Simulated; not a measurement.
Q: All-electron atom: Bk LXVI in [Ar] 3d10 4s2 4p2. Method: scalar-relativistic Kohn-Sham, r2SCAN, spin-polarised, spherical densities, finite nucleus; open shells are filled with parallel spins first (spin-orbit coupling, left out, can overturn this in heavy ions); meta-GGA in the generalised Kohn-Sham scheme; Fermi nuclear charge, rms radius 5.82 fm (estimated from 0.836 A^(1/3) + 0.57 fm); computed with a radial shooting solver on a logarithmic mesh with Libxc functionals. Some entries of the table are withheld. Estimate them.

orbital  occ.  eigenvalue (eV)  r(max) (bohr)
1s up       1        -136353.6       0.007358
1s down     1        -136348.4       0.007358
2s up       1        -29361.70        0.04438
2s down     1        -29360.36        0.04438
2p up       3        -24683.19        0.03851
2p down     3        -24680.01        0.03852
3s up       1        -10395.37         0.1250
3s down     1        -10392.54         0.1251
3p up       3        -9090.700         0.1286
3p down     3        -9087.278         0.1287
3d up       5        -8092.511         0.1050
3d down     5        -8088.832         0.1051
4s up       1              (1)            (2)
4s down     1              (3)            (4)
4p up       2        -4614.459         0.2775
4p down     0        -4590.933         0.2774
4d up       0        -4213.192         0.2710
4d down     0        -4191.554         0.2706
5s up       0        -2998.492            (5)
5s down     0        -2962.862            (6)

A: 
(1) 4s up eigenvalue (eV): -5104.368
(2) 4s up r(max) (bohr): 0.2633
(3) 4s down eigenvalue (eV): -5081.218
(4) 4s down r(max) (bohr): 0.2631
(5) 5s up r(max) (bohr): 0.4595
(6) 5s down r(max) (bohr): 0.4561

Timing: the calculation behind this took 0.2 s of wall time on one thread (processor not recorded).
